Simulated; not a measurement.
Harmonic frequencies (cm⁻¹) at PBE0-D4/def2-TZVP from the program: 35, 102, 114, 198, 265, 281, 308, 343, 373, 410, 451, 729, 766, 782, 822, 836, 852, 893, 909, 932, 939, 962, 2226, 2239, 3876, 3901, 3917.

Each molecule was computed in one conformer, which needn't be the lowest.

(1) Which molecule is it?
A. `O[Si](O)(F)O[SiH3]`
B. `F[SiH2][CH2][GeH3]`
C. `O[SiH](O)[SiH](O)F`
D. `O[SiH](O)O[SiH2]F`

## Answers

(1) C.

Wall times of runs on species here: PBE0-D4/def2-TZVP vibrational analysis (4 runs), 99 s to 3.5 min each. They ran on 4 threads of Arm Neoverse V1 or Arm Neoverse V2 (where recorded). Some shared hosts; development build.
